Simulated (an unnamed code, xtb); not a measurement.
## Redistribution: CH3I + CH2F2O → CH4O + CHF2I

Species: CH3I (methyl iodide) `CI`, singlet; CH2F2O `OC(F)F`, singlet; CH4O (methanol) `CO`, singlet; CHF2I (difluoroiodomethane) `FC(F)I`, singlet. The partners trade I for OH; both sit on C, so the bond types are kept.

Shapes, held fixed at every level: PBE0-D4/def2-TZVP. Flexible molecules stand in one conformer, not always the lowest. Programs: unnamed code, xtb 6.7.1. The zero-point and thermal change to 298 K, harmonic and unscaled (PBE0-D4/def2-TZVP), is +0.1 kJ/mol.

| level | kind | ΔH(298 K) (kJ/mol) | less CCSD(T)/def2-TZVPP |
| --- | --- | --- | --- |
| GFN2-xTB | semi-empirical | +89.3 | -12.5 |
| HF/def2-SVP | Hartree–Fock | +127.7 | +25.9 |
| SPW92/def2-TZVPP | LDA | +93.8 | -8.0 |
| PBE-D4/def2-TZVPP | GGA | +86.8 | -15.0 |
| wB97M-V/def2-TZVPP | range-separated hybrid | +98.9 | -2.9 |
| B2PLYP/def2-TZVPP | double hybrid | +97.2 | -4.6 |
| MP2/def2-TZVPP | perturbation theory | +103.6 | +1.8 |
| CCSD(T)/def2-TZVPP | coupled cluster or CI | +101.8 | 0.0 |

The highest level, CCSD(T)/def2-TZVPP, gives ΔH(298 K) = +101.8 kJ/mol; the levels span +86.8 to +127.7. The column of differences is taken from that level and isn't an error. No measured value is set beside it here. For atoms past krypton def2 sets carry core potentials with scalar relativity. Correlated rows may include outer-core shells of I, which these sets cover unevenly.

The unnamed code was a development build.
